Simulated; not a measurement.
All-electron atom: Bk2+ in [Rn] 5f9 (the NIST ground configuration). Method: scalar-relativistic Kohn-Sham, LDA (Slater exchange, Perdew-Wang correlation), spin-polarised, spherical densities, point nucleus; open shells are filled with parallel spins first (spin-orbit coupling, left out, can overturn this in heavy ions); computed with a radial shooting solver on a logarithmic mesh with Libxc functionals.

Unscreened Slater integrals over Kohn-Sham orbitals (eV). They are taken over the spin-up orbitals. Empty in this configuration: 7s.

integral,value
"F0(5f,5f)",20.599
"F2(5f,5f)",10.078
"F4(5f,5f)",6.5305
"F6(5f,5f)",4.7771
"F0(5f,6p)",16.545
"F2(5f,6p)",7.3197
"G2(5f,6p)",4.9416
"G4(5f,6p)",3.6103
"F0(5f,6s)",19.227
"G3(5f,6s)",6.0958
"F0(5f,7s)",9.3877
"G3(5f,7s)",0.64022
"F0(6p,6p)",14.734
"F2(6p,6p)",8.0367
"F0(6p,6s)",16.214
"G1(6p,6s)",9.8993
"F0(6p,7s)",9.0523
"G1(6p,7s)",1.0529
"F0(6s,6s)",18.488
"F0(6s,7s)",9.3075
"G0(6s,7s)",0.41309
"F0(7s,7s)",7.4960

Derived for the open shells (J is the average intra-shell exchange parameter used in DFT+U). 5f: F4/F2 = 0.648, F6/F2 = 0.474, J = (286 F2 + 195 F4 + 250 F6)/6435 = 0.8314 eV.

The calculation behind this took 0.45 s of wall time on one thread (processor not recorded).
